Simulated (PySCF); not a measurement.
Input for PySCF:
```python
from pyscf import gto, scf, dft, tdscf

mol = gto.M(
    atom='''
Ge    0.45397530   -0.05997686    0.50294425
F     0.81670055    1.51766545   -0.30402619
S    -1.27401714   -0.62291104   -0.82305909
H    -1.49324048   -1.77315291   -0.18903476
''',
    basis='6-31g',
    verbose=4,
)

mf = dft.RKS(mol)
mf.xc = 'pbe'
mf.kernel()
td = mf.TDA()
td.nstates = 15
td.kernel()
td.analyze()
```

**Question.** What is the computed nuclear repulsion energy (PBE/6-31G, TDA run with PySCF)?

**Answer.** 243.6334 Eh

**Question.** What is the computed HOMO energy (PBE/6-31G, TDA)?

**Answer.** -6.56 eV

**Question.** Estimate the six lowest singlet excitation energies that PBE/6-31G, TDA returns for this input.

**Answer.** 3.77, 4.62, 5.50, 5.94, 6.08, 6.34 eV
